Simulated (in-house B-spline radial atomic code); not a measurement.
Inner levels of lawrencium as electrons are removed. A shift is the extra binding of the orbital against the neutral atom ([Rn] 5f14 7s2 7p1/2(1)). The density at the nucleus is averaged over the nuclear charge. Computed with a B-spline radial code for spherical atoms: Dirac-Hartree-Fock, jj configuration that fills j = l - 1/2 first, finite nuclei.

A number in brackets counts the electrons of a j subshell.

```tsv
ion	configuration	shift of 4p1/2 (eV)	shift of 6p1/2 (eV)	shift of 3d3/2 (eV)	radius of 4p1/2 (bohr)	radius of 6p1/2 (bohr)	radius of 3d3/2 (bohr)	Σ<r²> (bohr²)	change of density at nucleus (bohr⁻³)
Lr	[Rn] 5f14 7s2 7p1/2(1)	0	0	0	0.26218	1.3042	0.11666	99.557	-
Lr+	[Rn] 5f14 7s2	5.9533	5.8817	5.9633	0.26218	1.3052	0.11666	71.638	78.1
Lr2+	[Rn] 5f14 7s1	14.213	14.084	14.229	0.26218	1.3027	0.11666	57.291	-241.2
Lr3+	[Rn] 5f14	23.389	23.155	23.414	0.26218	1.2993	0.11666	46.133	-704.3
Lr4+	[Rn] 5f5/2(6) 5f7/2(7)	42.976	39.605	43.055	0.26217	1.2734	0.11667	42.954	-377
Lr5+	[Rn] 5f5/2(6) 5f7/2(6)	64.113	56.944	64.294	0.26216	1.2484	0.11667	40.225	-
Lr6+	[Rn] 5f5/2(6) 5f7/2(5)	86.648	75.066	86.985	0.26214	1.2246	0.11667	37.825	411.1
Lr7+	[Rn] 5f5/2(6) 5f7/2(4)	110.47	93.896	111.03	0.26212	1.2019	0.11667	35.679	863.1
Lr8+	[Rn] 5f5/2(6) 5f7/2(3)	135.5	113.38	136.34	0.26209	1.1804	0.11668	33.735	1350
Lr9+	[Rn] 5f5/2(6) 5f7/2(2)	161.67	133.47	162.87	0.26206	1.1599	0.11668	31.959	1870
Lr10+	[Rn] 5f5/2(6) 5f7/2(1)	188.93	154.15	190.56	0.26203	1.1406	0.11668	30.322	2422
```

Run times: 11 timed runs behind this took 1.3 to 2.4 s of wall time each (median 1.8 s), on one thread (processor not recorded).
